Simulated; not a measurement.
`ClB(Cl)Cl` + `N=C=O` → `O=C=NB(Cl)Cl` + HCl  (ligand exchange at a B–Cl bond)

Program: an electronic-structure code. Geometries: PBE0-D4/def2-TZVP. ΔE: electronic, gas phase. CCSD(T)/CBS is the MP2 limit (def2-TZVPP, def2-QZVPP) plus CCSD(T) − MP2 in def2-TZVPP, frozen cores. This one scheme is used for every species. Functionals use def2-TZVPP. HSE06 is defined as in plane-wave codes. Each species was taken in one conformer, which may not be the lowest.

`ClB(Cl)Cl`:

Z-matrix (Å, degrees):
```
B
Cl 1 1.737
Cl 1 1.737 2 120.0
Cl 1 1.737 2 120.0 3 -180.0
```

`N=C=O`:

Cartesian coordinates in Å:
```
N 0.695 -0.301 0.115
C -0.445 -0.055 -0.201
O -1.541 0.055 -0.568
H 1.291 0.301 0.654
```

`O=C=NB(Cl)Cl`:

Cartesian coordinates in Å:
```
O 1.331 -1.702 -1.579
C 0.774 -1.086 -0.773
N 0.210 -0.517 0.122
B -0.482 0.626 0.556
Cl -0.778 1.969 -0.526
Cl -1.054 0.710 2.200
```

HCl:

Cartesian coordinates in Å:
```
Cl 0.065 -0.570 0.283
H -0.065 0.570 -0.283
```

| level | ΔE (kJ/mol) | difference from CCSD(T)/CBS |
| --- | --- | --- |
| LDA (SPW92) | -21.4 | -0.1 |
| PBE-D4 | -17.8 | 3.5 |
| revPBE-D4 | -18.3 | 3.0 |
| BLYP-D4 | -23.6 | -2.3 |
| r2SCAN-D4 | -19.9 | 1.4 |
| B97M-V | -22.2 | -0.9 |
| PBE0-D4 | -21.0 | 0.3 |
| r2SCANh-D4 | -20.8 | 0.5 |
| r2SCAN0-D4 | -22.2 | -0.9 |
| HSE06-D4 | -21.0 | 0.3 |
| BHLYP-D4 | -28.6 | -7.3 |
| CAM-B3LYP-D4 | -27.4 | -6.1 |
| ωB97X-V | -20.7 | 0.6 |
| ωB97M-V | -20.8 | 0.5 |
| B2PLYP | -23.4 | -2.1 |
| PBE-QIDH | -21.6 | -0.3 |
| PBE | -16.7 | 4.6 |
| revPBE | -15.3 | 6.0 |
| BLYP | -21.8 | -0.5 |
| r2SCAN | -19.2 | 2.1 |
| PBE0 | -19.9 | 1.4 |
| r2SCANh | -20.1 | 1.2 |
| r2SCAN0 | -21.5 | -0.2 |
| HSE06 | -20.0 | 1.3 |
| BHLYP | -28.2 | -6.9 |
| CAM-B3LYP | -26.2 | -4.9 |
| LC-ωPBE | -20.7 | 0.6 |
| HF/def2-SVP | -36.8 | -15.5 |
| MP2/def2-SVP | -25.1 | -3.8 |
| CCSD(T)/def2-SVP | -24.3 | -3.0 |
| HF/def2-TZVPP | -32.4 | -11.1 |
| MP2/def2-TZVPP | -22.2 | -0.9 |
| SCS-MP2/def2-TZVPP | -23.5 | -2.2 |
| CCSD/def2-TZVPP | -25.0 | -3.7 |
| CCSD(T)/def2-TZVPP | -23.2 | -1.9 |
| HF/def2-QZVPP | -32.7 | -11.4 |
| MP2/def2-QZVPP | -21.2 | 0.1 |
| HF/CBS(def2) | -32.8 | -11.5 |
| MP2/CBS(def2) | -20.2 | 1.1 |
| CCSD/CBS(def2) | -23.0 | -1.7 |
| CCSD(T)/CBS | -21.3 | 0 |

Task: What do rigid-rotor, harmonic-oscillator terms from PBE0-D4/def2-TZVP frequencies (298.15 K, 1 bar) make of the CCSD(T)/CBS value? (An estimate is asked.)

Result: The calculation gave: ΔZPE = -4.6 kJ/mol, ΔH = -23.7 kJ/mol, ΔS = 5 J/(mol·K), ΔG = -25.1 kJ/mol.

Largest T1 diagnostic among the species: 0.018.

At CCSD(T), def2-SVP lies −3.0 kJ/mol from the extrapolated value and def2-TZVPP −1.9 kJ/mol. Leaving LDA and LC-ωPBE aside and taking each functional with its dispersion term where it has one, the values spread over 10.9 kJ/mol, from BHLYP-D4 to PBE-D4. LDA lies −4.7 kJ/mol from PBE without D4. From BLYP to BHLYP (50 % exact exchange), in def2-TZVPP and without D4, ΔE moves by −6.4 kJ/mol.

CCSD(T)/CBS has its own doubt, a few kJ/mol and more with outer-core shells, so smaller differences from it don't rank the levels.

Wall-clock times of runs on species here (2 to 6 atoms): CCSD(T)/def2-SVP single point (4 runs), 0.1 to 2.4 s each; PBE0-D4/def2-TZVPP single point (4 runs), 0.2 to 2 s each; B3LYP-D4/def2-TZVPP single point (4 runs), 0.25 to 2.9 s each; r2SCAN0-D4/def2-TZVPP single point (4 runs), 0.55 to 3.4 s each; wB97M-V/def2-TZVPP single point (4 runs), 0.8 to 7.5 s each; CCSD(T)/def2-QZVPP single point (3 runs), 0.95 to 50 s each. They ran on 2 to 4 threads of Arm Neoverse V1 or Arm Neoverse V2 (where recorded). Some hosts were shared, so the times are rough. The program was a development build.
